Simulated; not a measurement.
Neutral flerovium, configuration [Rn] 5f14 6d8 7s2 7p4 (a chosen configuration; the ground configuration is not known). All-electron calculation, scalar-relativistic Kohn-Sham, PBE, spin-polarised, spherical densities, point nucleus; open shells are filled with parallel spins first (spin-orbit coupling, left out, can overturn this in heavy ions). Program: a radial shooting solver on a logarithmic mesh with Libxc functionals. Some entries of the table are withheld. Estimate them.

orbital,occ.,eigenvalue (eV),r(max) (bohr)
1s up,1,-203926.1,0.004909
1s down,1,-203926.0,0.004909
2s up,1,-41936.45,0.03273
2s down,1,-41936.34,0.03273
2p up,3,-30730.60,0.03108
2p down,3,-30730.50,0.03108
3s up,1,-11287.18,0.09544
3s down,1,-11287.13,0.09544
3p up,3,-8314.231,0.1054
3p down,3,-8314.176,0.1054
3d up,5,-6646.616,0.08759
3d down,5,-6646.531,0.08759
4s up,1,-3261.464,0.2121
4s down,1,-3261.361,0.2121
4p up,3,-2304.001,0.2406
4p down,3,-2303.911,0.2407
4d up,5,-1670.108,0.2436
4d down,5,-1670.002,0.2436
4f up,7,-1090.597,0.2049
4f down,7,-1090.495,0.2049
5s up,1,-870.1578,0.4220
5s down,1,-869.9299,0.4220
5p up,3,-551.2428,0.4889
5p down,3,-551.0433,0.4890
5d up,5,-318.8269,0.5371
5d down,5,-318.6254,0.5371
6s up,1,-173.9821,0.8297
6s down,1,-173.2902,0.8288
5f up,7,-107.3060,0.5883
5f down,7,-106.9786,0.5882
6p up,3,-86.0773,1.014
6p down,3,-84.8726,1.012
6d up,5,(1),1.276
6d down,3,(2),1.273
7s up,1,-20.7244,1.817
7s down,1,-19.1402,1.814
7p up,3,-5.6148,(3)
7p down,1,-4.2880,(4)

Answer. 
(1) 6d up eigenvalue (eV): -24.2540
(2) 6d down eigenvalue (eV): -22.7075
(3) 7p up r(max) (bohr): 2.588
(4) 7p down r(max) (bohr): 2.613

Cost: the calculation behind this took 0.54 s of wall time on one thread of Intel Xeon Platinum 8488C. The host was shared with other jobs.
